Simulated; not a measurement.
Exchange energies: the exact (Fock) value of the Kohn-Sham orbitals and density-functional approximations, in hartree. Species: Au+ [Xe] 4f14 5d10; Yb [Xe] 4f14 6s2; Cu [Ar] 3d10 4s1. Calculated with a radial shooting solver on a logarithmic mesh with Libxc functionals: non-relativistic Kohn-Sham, r2SCAN, spin-polarised, spherical densities, point nucleus; meta-GGA in the generalised Kohn-Sham scheme. Every spin shell is full or empty, so the densities are truly spherical. Functionals are evaluated on that one density, not self-consistently.

\begin{tabular}{lrrr}
functional & Au+ & Yb & Cu \\ \hline
exact & -338.067 & -275.890 & -65.6179 \\
LDA & -325.19 & -265.38 & -61.908 \\
RPBE & -337.36 & -276.02 & -65.841 \\
OPTX & -344.49 & -281.37 & -66.329 \\
WC & -336.00 & -274.77 & -65.201 \\
AM05 & -325.87 & -266.00 & -62.267 \\
SOGGA & -331.99 & -271.32 & -64.096 \\
B86b & -338.12 & -276.66 & -65.975 \\
APBE & -338.95 & -277.39 & -66.239 \\
TPSS & -336.69 & -275.51 & -65.904 \\
revTPSS & -335.07 & -274.06 & -65.413 \\
r2SCAN & -337.53 & -276.01 & -65.829 \\
MS2 & -335.87 & -274.76 & -65.656 \\
MVS & -338.41 & -276.59 & -65.821 \\
\end{tabular}

Cost: 3 timed runs behind this needed 0.22 to 0.33 s of wall time each, on one thread (processor not recorded).
